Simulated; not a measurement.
Os4+, configuration [Kr] 4d10 4f14 5s2 5p5.75 5d4 5f0.25 (fractional occupations, a model configuration).

Calculated with a radial shooting solver on a logarithmic mesh with Libxc functionals: Dirac Kohn-Sham, PW91, spin-unpolarised, spherical densities, point nucleus; open shells are shared between the two j in proportion to 2j + 1.

Energy parts (hartree):
| part | energy |
|---|---|
| total | -17279.1855 |
| kinetic | 19621.1563 |
| electron-nucleus | -43174.2536 |
| Hartree | 6614.9410 |
| exchange-correlation | -341.0292 |

Orbitals (lengths in bohr, moments of r in powers of bohr; <r^-3> diverges for s and p1/2):
orbital,occ.,eigenvalue (hartree),<1/r>,<r^2>,<r^-3>
1s1/2,2,-2713.033,90.52,0.0004332,-
2s1/2,2,-473.6376,22.11,0.006581,-
2p1/2,2,-453.5041,22.06,0.004684,-
2p3/2,4,-397.2087,18.31,0.005879,17920
3s1/2,2,-111.5833,8.116,0.04288,-
3p1/2,2,-102.5886,8.028,0.03925,-
3p3/2,4,-90.31177,7.056,0.04577,4098
3d3/2,4,-75.26531,6.951,0.03532,711.6
3d5/2,6,-72.60635,6.725,0.03711,599.3
4s1/2,2,-24.95461,3.419,0.2105,-
4p1/2,2,-21.18189,3.309,0.2162,-
4p3/2,4,-18.29728,2.971,0.2505,964.2
4d3/2,4,-12.11226,2.761,0.2695,148.1
4d5/2,6,-11.57798,2.681,0.2821,122.0
4f5/2,6,-3.74731,2.262,0.3723,23.69
4f7/2,8,-3.64381,2.230,0.3833,22.55
5s1/2,2,-5.11064,1.361,1.117,-
5p1/2,1.91667,-3.93209,1.239,1.320,-
5p3/2,3.83333,-3.46305,1.124,1.548,155.2
5d3/2,1.6,-1.86105,0.8606,2.577,15.06
5d5/2,2.4,-1.80780,0.8373,2.704,12.28
5f5/2,0.107143,-0.68679,0.3806,11.81,0.4823
5f7/2,0.142857,-0.68483,0.3785,11.92,0.4716

The highest occupied level is 5f7/2 at -18.635 eV. Summed over all electrons, <r^2> = 34.96 bohr^2, which gives a Langevin (diamagnetic) susceptibility term of -27.7 x 10^-6 cm^3/mol.

The calculation behind this took 0.36 s (wall time) on one thread (processor not recorded).
